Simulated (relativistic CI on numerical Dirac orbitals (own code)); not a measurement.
# Electric-dipole lines of Th24+

Calculated at this level of theory: Dirac-Coulomb-Breit CI, separate exchange-only KLI orbitals for each configuration, a model potential for QED, unscaled Slater integrals (own radial code, finite nucleus).

Configuration list (outside the closed core [Kr] 4d10): 4f¹⁴5s²5p⁴, 4f¹⁴5s5p⁵, 4f¹⁴5s²5p³5d, 4f¹⁴5p⁶, 4f¹⁴5s5p⁴5d, 4f¹⁴5s²5p³5f, 4f¹³5s²5p⁵, 4f¹⁴5s5p⁴5f, 4f¹⁴5s²5p³5g, 4f¹⁴5p⁵5d, 4f¹⁴5s²5p³6s, 4f¹⁴5s5p³5d², 4f¹⁴5s5p⁴5g, 4f¹⁴5s²5p²5d5f, 4f¹⁴5s²5p³6p, 4f¹³5s²5p⁴5d, 4f¹⁴5p⁵6s, 4f¹⁴5s5p⁴6s, 4f¹⁴5s²5p³6d, 4f¹⁴5s5p³5d6s, 4f¹⁴5s²5p²5f6s, 4f¹⁴5s²5p²5d², 4f¹⁴5s²5p5d³, 4f¹⁴5s5p²5d³, 4f¹⁴5s²5p5d²5f, 4f¹⁴5s5p²5d²5f, 4f¹⁴5p⁴5d², 4f¹⁴5p³5d³, 4f¹⁴5p³5d²5f, 4f¹³5p⁵5d², 4f¹⁴5s²5p²5d6s, 4f¹⁴5s²5p5d²6s, 4f¹⁴5s5p²5d²6s, 4f¹⁴5s²5p5d5f6s, 4f¹⁴5s5p²5d5f6s, 4f¹⁴5p⁵5f, 4f¹³5p⁶5f, 4f¹⁴5s²5p²6s², 4f¹⁴5s²5p5d6s², 4f¹⁴5s5p²5d6s², 4f¹⁴5s²5p5f6s², 4f¹⁴5s5p²5f6s². Double excitations out of closed p, d and f shells are left out; levels of such configurations are missing from the list, as are those of other unlisted configurations, and high levels can miss mixing partners. These lack a partner that the ground configuration has and come out too high: 4f¹³5s²5p⁴5d, 4f¹⁴5s²5p³5g, 4f¹⁴5s5p⁴5g, 4f¹⁴5s²5p³6p, 4f¹⁴5s²5p³6d.

```tsv
λ vac (nm)	Lower	Upper	A (s⁻¹)	log gf	S velocity/length
7.4627	4f¹⁴5s²5p³5d ³D°2 [5]	4f¹⁴5s²5p²5d² ³D1 [114]	9.29e+11	0.37	0.99
7.5243	4f¹⁴5s²5p³5d ³F°3 [8]	4f¹⁴5s²5p²5d² ³F3 [116]	1.52e+12	0.95	0.99
7.5254	4f¹⁴5s²5p³5d ³F°4 [9]	4f¹⁴5s²5p²5d² ³G5 [139]	8.58e+11	0.90	0.98
7.5526	4f¹⁴5s²5p³5d ³F°3 [8]	4f¹⁴5s²5p²5d² ³D2 [115]	7.75e+11	0.52	1.01
7.5597	4f¹⁴5s²5p³5d ³F°4 [9]	4f¹⁴5s²5p²5d² ³F4 [137]	6.00e+11	0.67	0.99
7.5633	4f¹⁴5s²5p³5d ³F°4 [9]	4f¹⁴5s²5p²5d² ³D3 [136]	1.07e+12	0.81	0.99
7.5729	4f¹⁴5s²5p³5d ³G°5 [30]	4f¹⁴5s²5p²5d² ³H6 [346]	7.18e+11	0.90	0.97
7.6257	4f¹⁴5s²5p³5d ³P°2 [10]	4f¹⁴5s²5p²5d² ³D2 [134]	1.04e+12	0.66	0.99
7.6448	4f¹⁴5s²5p⁴ ³P1 [3]	4f¹⁴5s²5p³5d ³D°2 [59]	4.45e+11	0.29	0.99
7.6518	4f¹⁴5s²5p⁴ ³P2 [1]	4f¹⁴5s²5p³5d ³P°1 [29]	1.08e+12	0.46	0.99
7.6601	4f¹⁴5s²5p³5d ³P°2 [10]	4f¹⁴5s²5p²5d² ³D3 [132]	6.55e+11	0.61	0.98
7.6633	4f¹⁴5s²5p³5d ³F°4 [9]	4f¹⁴5s²5p²5d² ⁵D4 [129]	8.31e+11	0.82	0.98
7.6711	4f¹⁴5s²5p³5d ³D°1 [12]	4f¹⁴5s²5p²5d² ¹D2 [155]	8.31e+11	0.56	0.98
7.6867	4f¹⁴5s²5p⁴ ³P2 [1]	4f¹⁴5s²5p³5d ³D°3 [27]	1.18e+12	0.86	0.98
7.6875	4f¹⁴5s²5p⁴ ³P2 [1]	4f¹⁴5s²5p³5d ³P°2 [26]	1.21e+12	0.73	0.98
7.6917	4f¹⁴5s²5p³5d ³D°3 [11]	4f¹⁴5s²5p²5d² ³F3 [151]	9.09e+11	0.75	0.98
7.7017	4f¹⁴5s²5p⁴ ¹S0 [2]	4f¹⁴5s²5p³5d ³D°1 [31]	1.15e+12	0.49	0.98
7.7044	4f¹⁴5s²5p³5d ³F°4 [28]	4f¹⁴5s²5p²5d² ³G5 [327]	1.07e+12	1.02	0.97
7.7339	4f¹⁴5s²5p⁴ ³P1 [3]	4f¹⁴5s²5p³5d ³P°1 [55]	7.74e+11	0.32	0.99
7.7410	4f¹⁴5s²5p³5d ³D°3 [11]	4f¹⁴5s²5p²5d² ¹G4 [149]	7.99e+11	0.81	0.97
7.7591	4f¹⁴5s²5p³5d ³F°4 [9]	4f¹⁴5s²5p²5d² ⁵F5 [123]	4.49e+11	0.65	0.98
7.7833	4f¹⁴5s²5p⁴ ¹D2 [4]	4f¹⁴5s²5p³5d ¹F°3 [58]	1.03e+12	0.82	0.99
8.0082	4f¹⁴5s²5p³5d ³D°2 [5]	4f¹⁴5s²5p²5d² ⁵G3 [99]	6.35e+11	0.63	0.97
8.0187	4f¹⁴5s²5p³5d ³F°3 [8]	4f¹⁴5s²5p²5d² ³H4 [100]	5.79e+11	0.70	0.97
8.8928	4f¹⁴5s²5p³5d ³F°2 [18]	4f¹⁴5s²5p³5f ³G3 [183]	7.45e+11	0.79	0.95
8.9476	4f¹⁴5s²5p³5d ³F°3 [19]	4f¹⁴5s5p⁴5d ³F4 [189]	4.70e+11	0.71	0.95
8.9602	4f¹⁴5s²5p³5d ³G°4 [20]	4f¹⁴5s²5p³5f ¹H5 [200]	8.91e+11	1.07	0.95
8.9680	4f¹⁴5s²5p³5d ³D°2 [5]	4f¹⁴5s5p⁴5d ³D3 [85]	2.93e+11	0.39	0.96
9.0251	4f¹⁴5s²5p³5d ³D°2 [5]	4f¹⁴5s5p⁴5d ³D3 [83]	2.99e+11	0.41	0.95
9.3185	4f¹⁴5s²5p³5d ³F°3 [8]	4f¹⁴5s5p⁴5d ³F4 [79]	4.32e+11	0.70	0.95
9.6455	4f¹⁴5s²5p³5d ⁵D°4 [23]	4f¹⁴5s²5p³5f ⁵F5 [181]	6.41e+11	0.99	0.95
9.6913	4f¹⁴5s²5p⁴ ¹D2 [4]	4f¹⁴5s5p⁵ ³P°1 [39]	7.53e+11	0.50	0.98
9.7980	4f¹⁴5s²5p³5d ¹D°2 [37]	4f¹⁴5s²5p³5f ¹F3 [222]	1.21e+12	1.09	0.94
9.8219	4f¹⁴5s²5p³5d ³G°5 [30]	4f¹⁴5s²5p³5f ³H6 [190]	5.04e+11	0.98	0.94
9.9040	4f¹⁴5s²5p³5d ³F°4 [9]	4f¹⁴5s²5p³5f ³G5 [81]	3.92e+11	0.80	0.95
9.9398	4f¹⁴5s²5p³5d ¹F°3 [36]	4f¹⁴5s²5p³5f ¹G4 [218]	9.59e+11	1.11	0.94
9.9957	4f¹⁴5s²5p³5d ³D°3 [11]	4f¹⁴5s²5p³5f ³F4 [92]	7.20e+11	0.99	0.94
10.098	4f¹⁴5s²5p³5d ⁵D°4 [23]	4f¹⁴5s²5p²5d² ³F4 [166]	4.40e+11	0.78	0.96
10.203	4f¹⁴5s²5p⁴ ³P2 [1]	4f¹⁴5s5p⁵ ³P°2 [14]	2.73e+11	0.33	0.98
10.242	4f¹⁴5s²5p⁴ ³P1 [3]	4f¹⁴5s²5p³5d ¹D°2 [37]	4.80e+11	0.58	0.97
10.286	4f¹⁴5s²5p⁴ ³P0 [13]	4f¹⁴5s²5p³5d ³D°1 [91]	8.54e+11	0.61	0.98
10.350	4f¹⁴5s5p⁵ ³P°2 [14]	4f¹⁴5s5p⁴5d ³D3 [95]	4.58e+11	0.71	0.96
10.477	4f¹⁴5s²5p⁴ ¹D2 [4]	4f¹⁴5s²5p³5d ¹D°2 [37]	3.25e+11	0.43	0.98
10.649	4f¹⁴5s²5p⁴ ¹D2 [4]	4f¹⁴5s²5p³5d ¹F°3 [36]	4.82e+11	0.76	0.98
10.844	4f¹⁴5s²5p⁴ ³P2 [1]	4f¹⁴5s²5p³5d ³D°3 [11]	3.58e+11	0.64	0.98
```

Terms are leading LS components. Brackets give the number of a level in order of energy, since labels repeat. The list gives strong lines, with weight on those to low levels, among the lowest 400 of 9481 levels, so that lines to higher ones, which can be the strongest, are missing. Levels whose partners in the same complex of configurations lie outside the list can be far off, and so can their lines. Rates are taken at the computed energies, electric ones in the length gauge. A velocity-to-length ratio far from 1 marks an uncertain rate.

At this charge energies of transitions that change n are usually good to better than 1 %, and those within a shell (Δn = 0) to a few per cent.

LS names give the leading component of a level, which can be under half, so a name can repeat, a term be missing and a line seem to break the LS rules.

Cost: the run behind this took 12 s on one thread of Intel Xeon 6975P-C (Granite Rapids). The host was shared with other jobs.
